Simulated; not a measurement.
Polarisabilities and homonuclear dispersion coefficients (atomic units). Method: non-relativistic Kohn-Sham, exchange-only LDA, spin-polarised, spherical densities, point nucleus; open shells are filled with parallel spins first (spin-orbit coupling, left out, can overturn this in heavy ions); computed with a radial shooting solver on a logarithmic mesh with Libxc functionals. Response by self-consistent Sternheimer equations with the Hartree and adiabatic exchange-only LDA kernel. For heavy and open-shell atoms this level of theory can miss by tens of per cent. "Uncoupled" leaves out the induced potential. Quadrupole and octupole values are given only where no p, d or f shell is open. The Sternheimer factor gamma scales a distant field gradient at the nucleus by 1 - gamma.

| species | configuration | alpha1 (bohr^3) | alpha1, uncoupled | alpha2 (bohr^5) | alpha3 (bohr^7) | C6 | C8 | Sternheimer gamma | recommended alpha1 |
|---|---|---|---|---|---|---|---|---|---|
| Ag3+ | [Kr] 4d8 | 4.077 | 6.060 | - | - | 18.42 | - | - | - |
| Ru | [Kr] 4d7 5s1 | 69.70 | 117.4 | - | - | 663.7 | - | - | 72 +/- 10 |
| Zr3+ | [Kr] 4d1 | 5.799 | 8.403 | - | - | 24.22 | - | - | - |
| Xe | [Xe] | 30.71 | 51.39 | 269.4 | 4853 | 332.9 | 15110 | -169 | 27.32 +/- 0.2 |
| Si | [Ne] 3s2 3p2 | 47.29 | 69.43 | - | - | 399.1 | - | - | 37.3 +/- 0.7 |
| In | [Kr] 4d10 5s2 5p1 | 92.55 | 133.8 | - | - | 983.3 | - | - | 65 +/- 4 |
| C | [He] 2s2 2p2 | 14.87 | 19.55 | - | - | 61.79 | - | - | 11.3 +/- 0.4 |
| Al | [Ne] 3s2 3p1 | 80.84 | 114.4 | - | - | 736.1 | - | - | 57.8 +/- 1 |
| Mo+ | [Kr] 4d5 | 23.13 | 33.37 | - | - | 151.9 | - | - | - |
| Pd2+ | [Kr] 4d8 | 6.867 | 10.33 | - | - | 36.10 | - | - | - |

Recommended values: Schwerdtfeger and Nagle, table of static dipole polarisabilities (2023 update), measured or computed.

Beside tabulated values, note that relativity, absent from the non-relativistic runs, is large for the heavy elements.

Timing: 10 timed runs behind this needed 0.26 to 4.9 s of wall time each (median 1.2 s), on one thread (processor not recorded).
